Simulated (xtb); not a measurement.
SZn (SMILES [S]=[Zn]), singlet, from a rough starting geometry (GFN-xTB shapes and energies of metal compounds can be far from the true ones).

xtb was given this input:
```
$ xtb mol.xyz --gfn 2 --opt vtight --json

# file mol.xyz
2

Zn     0.06496750     0.01740674    -1.00899020
S     -0.05542336     0.04555694     1.07407708
```

### Question
Give the total energy at the end of the optimisation at the level xtb with GFN2-xTB.

### Answer
-3.7784 Eh

### Question
Give the dipole moment at the level GFN2-xTB.

### Answer
4.83 D

### Question
Predict the HOMO-LUMO gap from GFN2-xTB.

### Answer
1.08 eV
